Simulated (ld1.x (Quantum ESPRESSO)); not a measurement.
Yb (Z = 70): ultrasoft pseudisation with PBE, fully relativistic reference atom.

```
Element                 : Yb (Z = 70)
Generator               : ld1.x (Quantum ESPRESSO) 7.5
Type                    : ultrasoft
Functional              : PBE
Relativity              : fully relativistic
Frozen core             : [Kr] 4d10 4f13
Valence charge          : 11
Reference configuration : 5s2 5p6 5d1 6s2 6p0
Partial waves           : 5s (bound): rcut 1.55, rcutus 1.70 bohr; 6s (bound): rcut 1.55, rcutus 1.70 bohr; 5p (bound): rcut 1.85, rcutus 2.05 bohr; 6p (bound, empty): rcut 1.85, rcutus 2.05 bohr; 5d (bound): rcut 2.95, rcutus 3.50 bohr; 5d channel at 1.3 Ry: rcut 2.95, rcutus 3.50 bohr
Local potential         : all-electron potential smoothed inside 2.30 bohr (lloc = -1)
Core correction         : Bessel-smoothed model core, default radius (core density twice the valence density)
Augmentation charge     : built from norm-conserving waves at rcut, not smoothed further
```

Open shells are filled in proportion to 2j + 1 (rel_dist='average').

All-electron outer shells of the reference configuration (PBE, scalar-relativistic, ld1.x):

```csv
shell,level (eV),outermost node (bohr),outermost maximum (bohr)
4d,-185.41,0.24,0.49
5s,-59.34,0.58,1.07
5p,-31.02,0.62,1.22
4f,-9.61,–,0.48
6s,-4.57,1.44,3.12
5d,-1.86,0.70,1.85
6p,-1.34,1.76,4.32
```

Results:

| Quantity | Value |
| --- | --- |
| Configuration tests | test run stopped at test 6 of 7 (negative rho) |
| Lowest eigenvalue of the overlap operator | 0.18 (s channel) |

A Bessel basis up to 400 Ry misses an occupied level by 1.19 Ry, so cutoffs and ghosts were not judged. The potential misses its own reference levels by up to 1.8 eV, so it is not fit for use.

Generation and tests took about 6.1 s on one core of a shared server CPU.
